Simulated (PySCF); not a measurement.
Calculation: PBE-D3(BJ)/def2-TZVP in PySCF.

```python
import json, numpy as np
from pyscf import gto, dft
from fastk import lowrank_exchange
atoms = """
C     -0.063482    -0.000784    -0.009608
F      1.315693     0.016233     0.199128
H     -0.571658    -0.084945     0.962534
H     -0.361453     0.932956    -0.509336
H     -0.319102    -0.863461    -0.642718
"""
def scf(charge, spin, dm0=None):
    mol = gto.M(atom=atoms, basis='def2-tzvp', ecp={}, charge=charge, spin=spin, verbose=4, max_memory=5040)
    mf = dft.KS(mol, xc='pbe').density_fit(auxbasis="def2-universal-jkfit")
    mf.disp = 'd3bj'
    mf.grids.level = 3
    mf.conv_tol = 1e-8
    mf.max_cycle = 60
    mf.kernel(dm0)
    if not mf.converged:
        mf = mf.newton().run(mf.mo_coeff, mf.mo_occ).undo_soscf()
    return mf
mf = scf(0, 0)
lowrank_exchange(mf)  # same exchange matrices as the stock routine, built faster for response steps
e, occ = np.ravel(mf.mo_energy), np.ravel(mf.mo_occ)
ev = 27.211386245988
occupied, empty = np.sort(e[occ > 0]) * ev, np.sort(e[occ == 0]) * ev
print("highest occupied levels (eV):", np.round(occupied[-6:], 3))
print("lowest empty levels (eV):", np.round(empty[:6], 3))
res = dict(converged=bool(mf.converged), energy=mf.e_tot, dispersion=float(mf.get_dispersion()) if mf.do_disp() else 0.0, nlc=bool(mf.do_nlc()), nao=mf.mol.nao, cycles=mf.cycles,
           occupied=occupied[-8:].tolist(), empty=empty[:8].tolist(), dipole=mf.dip_moment().tolist(), s2=float(mf.spin_square()[0]),
           mulliken=mf.mulliken_pop(verbose=3)[1].tolist(), meta_lowdin=mf.mulliken_meta(verbose=3)[1].tolist())
mf.grids = dft.gen_grid.Grids(mf.mol).set(level=1).build()  # coarser grid for the response steps
for singlet, n in ((True, 6), (False, 3)):
    td = mf.TDA(); td.singlet = singlet; td.nstates = n; td.conv_tol = 1e-4; td.kernel(); td.analyze(verbose=3)
    res["singlets" if singlet else "triplets"] = dict(e=(td.e * ev).tolist(), converged=np.ravel(td.converged).tolist(), f=td.oscillator_strength().tolist() if singlet else None)
dm = mf.make_rdm1()
res["vertical"] = []
for charge, spin in [(1, 1)]:
    ion = scf(charge, spin, np.array([dm / 2, dm / 2]) if dm.ndim == 2 else dm.sum(0))
    res["vertical"].append(dict(charge=charge, spin=spin, energy=ion.e_tot, converged=bool(ion.converged), s2=float(ion.spin_square()[0]), homo=float(np.ravel(ion.mo_energy)[np.ravel(ion.mo_occ) > 0].max() * ev)))
json.dump(res, open("result.json", "w"))
```

Output (fastk is a local helper that only speeds up exchange builds; the second block of atomic charges is the meta-Löwdin one):

```
nuclear repulsion = 37.0327097356621
number of shells = 34
number of NR pGTOs = 116
number of NR cGTOs = 80
basis = def2-tzvp
ecp = {}

******** <class 'pyscf.df.df_jk.DFRKS'> ********
method = DFRKS
initial guess = minao
damping factor = 0
level_shift factor = 0
DIIS = <class 'pyscf.scf.diis.CDIIS'>
diis_start_cycle = 1
diis_space = 8
diis_damp = 0
SCF conv_tol = 1e-08
SCF conv_tol_grad = None
SCF max_cycles = 60
direct_scf = False
XC library pyscf.dft.libxc version 7.1.2
    S. Lehtola, C. Steigemann, M. J. T. Oliveira, and M. A. L. Marques,  SoftwareX 7, 1–5 (2018)
XC functionals = pbe
    J. P. Perdew, K. Burke, and M. Ernzerhof,  Phys. Rev. Lett. 77, 3865 (1996)
    J. P. Perdew, K. Burke, and M. Ernzerhof,  Phys. Rev. Lett. 78, 1396 (1997)
    J. P. Perdew, K. Burke, and M. Ernzerhof,  Phys. Rev. Lett. 77, 3865 (1996)
    J. P. Perdew, K. Burke, and M. Ernzerhof,  Phys. Rev. Lett. 78, 1396 (1997)
radial grids:
    Treutler-Ahlrichs [JCP 102, 346 (1995); DOI:10.1063/1.469408] (M4) radial grids

becke partition: Becke, JCP 88, 2547 (1988); DOI:10.1063/1.454033
grids dens level: 3
symmetrized grids: False
small_rho_cutoff = 0
Initial guess from minao.
tot grids = 57808
Calc dispersion correction with DFTD3.
Parameters: xc=pbe, version=d3bj, atm=False
init E= -139.603523294498
  HOMO = -0.373353499411188  LUMO = -0.00872687047211329  gap/eV = 9.92200
cycle= 1 E= -139.614889429178  delta_E= -0.0114  |g|= 0.445  |ddm|= 1.38
  HOMO = -0.187156429645467  LUMO = 0.0379322847235315  gap/eV = 6.12498
cycle= 2 E= -139.534614290824  delta_E= 0.0803  |g|= 0.865  |ddm|= 0.853
  HOMO = -0.288802979577115  LUMO = 0.0330891060044278  gap/eV = 8.75913
cycle= 3 E= -139.646791601362  delta_E= -0.112  |g|= 0.0771  |ddm|= 0.573
  HOMO = -0.293761924970248  LUMO = 0.0262243496717445  gap/eV = 8.70727
cycle= 4 E= -139.647821374491  delta_E= -0.00103  |g|= 0.0364  |ddm|= 0.0577
  HOMO = -0.291734726971098  LUMO = 0.0282109156134146  gap/eV = 8.70616
cycle= 5 E= -139.648104749812  delta_E= -0.000283  |g|= 0.00544  |ddm|= 0.0219
  HOMO = -0.2923230613743  LUMO = 0.0279838213058156  gap/eV = 8.71599
cycle= 6 E= -139.648110466922  delta_E= -5.72e-06  |g|= 0.000266  |ddm|= 0.00332
  HOMO = -0.292310103156096  LUMO = 0.0279967745254826  gap/eV = 8.71599
cycle= 7 E= -139.648110480029  delta_E= -1.31e-08  |g|= 3.55e-05  |ddm|= 0.000162
  HOMO = -0.292315830527562  LUMO = 0.0279960336148571  gap/eV = 8.71613
cycle= 8 E= -139.64811048033  delta_E= -3.01e-10  |g|= 5.26e-06  |ddm|= 2.95e-05
  HOMO = -0.292315597816618  LUMO = 0.0279951744945114  gap/eV = 8.71610
Extra cycle  E= -139.648110480322  delta_E= 8.27e-12  |g|= 9.42e-06  |ddm|= 8.35e-06
converged SCF energy = -139.648110480322
highest occupied levels (eV): [-17.192 -11.857 -11.508 -11.508  -7.954  -7.954]
lowest empty levels (eV): [0.762 1.084 2.467 2.467 5.074 5.074]
Calc dispersion correction with DFTD3.
Parameters: xc=pbe, version=d3bj, atm=False
Dipole moment(X, Y, Z, Debye): -1.73574, -0.02142, -0.26271
 ** Mulliken atomic charges  **
charge of    0C =     -0.12909
charge of    1F =     -0.22532
charge of    2H =      0.11814
charge of    3H =      0.11814
charge of    4H =      0.11813
 ** Mulliken atomic charges  **
charge of    0C =     -0.05097
charge of    1F =     -0.30735
charge of    2H =      0.11944
charge of    3H =      0.11944
charge of    4H =      0.11944
tot grids = 17896

******** <class 'pyscf.tdscf.rks.TDA'> for <class 'pyscf.df.df_jk.DFRKS'> ********
nstates = 6 singlet
deg_eia_thresh = 1.000e-03
wfnsym = None
conv_tol = 0.0001
eigh lindep = 1e-12
eigh level_shift = 0
eigh max_cycle = 100

Excitation energies (eV)
[ 8.83639279  8.83650355  9.28016766  9.28024853 10.41857269 10.57658499]

** Singlet excitation energies and oscillator strengths **
Excited State   1:      8.83639 eV    140.31 nm  f=0.0305
Excited State   2:      8.83650 eV    140.31 nm  f=0.0305
Excited State   3:      9.28017 eV    133.60 nm  f=0.0264
Excited State   4:      9.28025 eV    133.60 nm  f=0.0264
Excited State   5:     10.41857 eV    119.00 nm  f=0.0000
Excited State   6:     10.57658 eV    117.23 nm  f=0.0699

******** <class 'pyscf.tdscf.rks.TDA'> for <class 'pyscf.df.df_jk.DFRKS'> ********
nstates = 3 triplet
deg_eia_thresh = 1.000e-03
wfnsym = None
conv_tol = 0.0001
eigh lindep = 1e-12
eigh level_shift = 0
eigh max_cycle = 100

Excitation energies (eV)
[8.43275225 8.43289538 8.73526329]

** Triplet excitation energies and oscillator strengths **
Excited State   1:      8.43275 eV    147.03 nm  f=0.0000
Excited State   2:      8.43290 eV    147.02 nm  f=0.0000
Excited State   3:      8.73526 eV    141.94 nm  f=0.0000

nuclear repulsion = 37.0327097356621
number of shells = 34
number of NR pGTOs = 116
number of NR cGTOs = 80
basis = def2-tzvp
ecp = {}

******** <class 'pyscf.df.df_jk.DFUKS'> ********
method = DFUKS
initial guess = minao
damping factor = 0
level_shift factor = 0
DIIS = <class 'pyscf.scf.diis.CDIIS'>
diis_start_cycle = 1
diis_space = 8
diis_damp = 0
SCF conv_tol = 1e-08
SCF conv_tol_grad = None
SCF max_cycles = 60
direct_scf = False
number electrons alpha = 9  beta = 8
XC library pyscf.dft.libxc version 7.1.2
    S. Lehtola, C. Steigemann, M. J. T. Oliveira, and M. A. L. Marques,  SoftwareX 7, 1–5 (2018)
XC functionals = pbe
    J. P. Perdew, K. Burke, and M. Ernzerhof,  Phys. Rev. Lett. 77, 3865 (1996)
    J. P. Perdew, K. Burke, and M. Ernzerhof,  Phys. Rev. Lett. 78, 1396 (1997)
    J. P. Perdew, K. Burke, and M. Ernzerhof,  Phys. Rev. Lett. 77, 3865 (1996)
    J. P. Perdew, K. Burke, and M. Ernzerhof,  Phys. Rev. Lett. 78, 1396 (1997)
radial grids:
    Treutler-Ahlrichs [JCP 102, 346 (1995); DOI:10.1063/1.469408] (M4) radial grids

becke partition: Becke, JCP 88, 2547 (1988); DOI:10.1063/1.454033
grids dens level: 3
symmetrized grids: False
small_rho_cutoff = 0
tot grids = 57808
Calc dispersion correction with DFTD3.
Parameters: xc=pbe, version=d3bj, atm=False
init E= -139.648110480322
  alpha nocc = 9  HOMO = -0.292317352322072  LUMO = 0.0279957332150692

WARN: beta  nocc = 8  HOMO -0.29231809438585 >= LUMO -0.292317352322071

WARN: HOMO -0.292317352322072 >= LUMO -0.292317352322071

cycle= 1 E= -139.102656376298  delta_E= 0.545  |g|= 0.449  |ddm|= 0.521
  alpha nocc = 9  HOMO = -0.712824936642903  LUMO = -0.369665423495537
  beta  nocc = 8  HOMO = -0.718218266040198  LUMO = -0.706049763933009
  HOMO = -0.712824936643  LUMO = -0.706049763933  gap/eV = 0.18436
cycle= 2 E= -138.772228389495  delta_E= 0.33  |g|= 1.09  |ddm|= 0.838
  alpha nocc = 9  HOMO = -0.693997013548171  LUMO = -0.310436848433682
  beta  nocc = 8  HOMO = -0.671871825223826  LUMO = -0.667878948512505
  HOMO = -0.671871825224  LUMO = -0.667878948513  gap/eV = 0.10865
cycle= 3 E= -139.170199075312  delta_E= -0.398  |g|= 0.17  |ddm|= 0.719
  alpha nocc = 9  HOMO = -0.653136798170081  LUMO = -0.268526946297516
  beta  nocc = 8  HOMO = -0.636466725836463  LUMO = -0.634878427785725
  HOMO = -0.636466725836  LUMO = -0.634878427786  gap/eV = 0.04322
cycle= 4 E= -139.163246310255  delta_E= 0.00695  |g|= 0.209  |ddm|= 0.672
  alpha nocc = 9  HOMO = -0.663514870203204  LUMO = -0.271380165331134
  beta  nocc = 8  HOMO = -0.638183339601891  LUMO = -0.632864069647043
  HOMO = -0.638183339602  LUMO = -0.632864069647  gap/eV = 0.14474
cycle= 5 E= -139.179438860541  delta_E= -0.0162  |g|= 0.0906  |ddm|= 0.672
  alpha nocc = 9  HOMO = -0.660117587012364  LUMO = -0.274026166619969
  beta  nocc = 8  HOMO = -0.636299003755693  LUMO = -0.634860525593797
  HOMO = -0.636299003756  LUMO = -0.634860525594  gap/eV = 0.03914
cycle= 6 E= -139.180936946032  delta_E= -0.0015  |g|= 0.0771  |ddm|= 0.514
  alpha nocc = 9  HOMO = -0.658567688808279  LUMO = -0.274174747798906

WARN: beta  nocc = 8  HOMO -0.635980189909009 >= LUMO -0.635683996047943

WARN: HOMO -0.635980189909009 >= LUMO -0.635683996047943

cycle= 7 E= -139.179044032989  delta_E= 0.00189  |g|= 0.101  |ddm|= 0.689
  alpha nocc = 9  HOMO = -0.662347492840683  LUMO = -0.274204228580547

WARN: beta  nocc = 8  HOMO -0.636829993540183 >= LUMO -0.635905826642519

WARN: HOMO -0.636829993540183 >= LUMO -0.635905826642519

cycle= 8 E= -139.183022916963  delta_E= -0.00398  |g|= 0.0424  |ddm|= 0.604
  alpha nocc = 9  HOMO = -0.660317558457203  LUMO = -0.273981404850169
  beta  nocc = 8  HOMO = -0.636546933932647  LUMO = -0.635268857704697
  HOMO = -0.636546933933  LUMO = -0.635268857705  gap/eV = 0.03478
cycle= 9 E= -139.18317129  delta_E= -0.000148  |g|= 0.0377  |ddm|= 0.0716
  alpha nocc = 9  HOMO = -0.65938417595941  LUMO = -0.27426686646093
  beta  nocc = 8  HOMO = -0.637002407056089  LUMO = -0.635572137107599
  HOMO = -0.637002407056  LUMO = -0.635572137108  gap/eV = 0.03892
cycle= 10 E= -139.183321950652  delta_E= -0.000151  |g|= 0.0332  |ddm|= 0.0365
  alpha nocc = 9  HOMO = -0.652245329102566  LUMO = -0.274343810476484
  beta  nocc = 8  HOMO = -0.637375103528674  LUMO = -0.635264452295059
  HOMO = -0.637375103529  LUMO = -0.635264452295  gap/eV = 0.05743
cycle= 11 E= -139.183674608532  delta_E= -0.000353  |g|= 0.0203  |ddm|= 0.0299
  alpha nocc = 9  HOMO = -0.649880484723322  LUMO = -0.274240608554891
  beta  nocc = 8  HOMO = -0.637548101119633  LUMO = -0.635047715530514
  HOMO = -0.63754810112  LUMO = -0.635047715531  gap/eV = 0.06804
cycle= 12 E= -139.183672700394  delta_E= 1.91e-06  |g|= 0.0201  |ddm|= 0.00829
  alpha nocc = 9  HOMO = -0.649819360124287  LUMO = -0.274378405767916
  beta  nocc = 8  HOMO = -0.637709050237601  LUMO = -0.635166267591638
  HOMO = -0.637709050238  LUMO = -0.635166267592  gap/eV = 0.06919
cycle= 13 E= -139.183707071646  delta_E= -3.44e-05  |g|= 0.0182  |ddm|= 0.00292
  alpha nocc = 9  HOMO = -0.649776746673453  LUMO = -0.2741291799354
  beta  nocc = 8  HOMO = -0.637630994923095  LUMO = -0.634975064108609
  HOMO = -0.637630994923  LUMO = -0.634975064109  gap/eV = 0.07227
cycle= 14 E= -139.183793413414  delta_E= -8.63e-05  |g|= 0.0123  |ddm|= 0.0103
  alpha nocc = 9  HOMO = -0.650408567299024  LUMO = -0.274253009122898
  beta  nocc = 8  HOMO = -0.637721728946017  LUMO = -0.635076311673535
  HOMO = -0.637721728946  LUMO = -0.635076311674  gap/eV = 0.07199
cycle= 15 E= -139.183835629312  delta_E= -4.22e-05  |g|= 0.0079  |ddm|= 0.016
  alpha nocc = 9  HOMO = -0.649816570277736  LUMO = -0.274202051049908
  beta  nocc = 8  HOMO = -0.637717004598379  LUMO = -0.6349442211407
  HOMO = -0.637717004598  LUMO = -0.634944221141  gap/eV = 0.07545
cycle= 16 E= -139.183865158424  delta_E= -2.95e-05  |g|= 0.000698  |ddm|= 0.00808
  alpha nocc = 9  HOMO = -0.649768858210741  LUMO = -0.274214841264552
  beta  nocc = 8  HOMO = -0.637725494296256  LUMO = -0.634943009563087
  HOMO = -0.637725494296  LUMO = -0.634943009563  gap/eV = 0.07572
cycle= 17 E= -139.183865300403  delta_E= -1.42e-07  |g|= 0.000421  |ddm|= 0.00185
  alpha nocc = 9  HOMO = -0.649789129450571  LUMO = -0.2742161506313
  beta  nocc = 8  HOMO = -0.637722639639884  LUMO = -0.634943737903303
  HOMO = -0.63772263964  LUMO = -0.634943737903  gap/eV = 0.07562
cycle= 18 E= -139.183865383416  delta_E= -8.3e-08  |g|= 5.62e-05  |ddm|= 0.000494
  alpha nocc = 9  HOMO = -0.649787845124248  LUMO = -0.27421636625078
  beta  nocc = 8  HOMO = -0.63772127075527  LUMO = -0.634941901736418
  HOMO = -0.637721270755  LUMO = -0.634941901736  gap/eV = 0.07563
cycle= 19 E= -139.183865384846  delta_E= -1.43e-09  |g|= 1.21e-05  |ddm|= 4.16e-05
  alpha nocc = 9  HOMO = -0.649789041842503  LUMO = -0.274217122116912
  beta  nocc = 8  HOMO = -0.637723171706101  LUMO = -0.634943923692298
  HOMO = -0.637723171706  LUMO = -0.634943923692  gap/eV = 0.07563
Extra cycle  E= -139.183865383894  delta_E= 9.52e-10  |g|= 4.66e-05  |ddm|= 0.000132
converged SCF energy = -139.183865383894  <S^2> = 0.75189995  2S+1 = 2.001899
```

Cost: roughly 30 core-seconds.
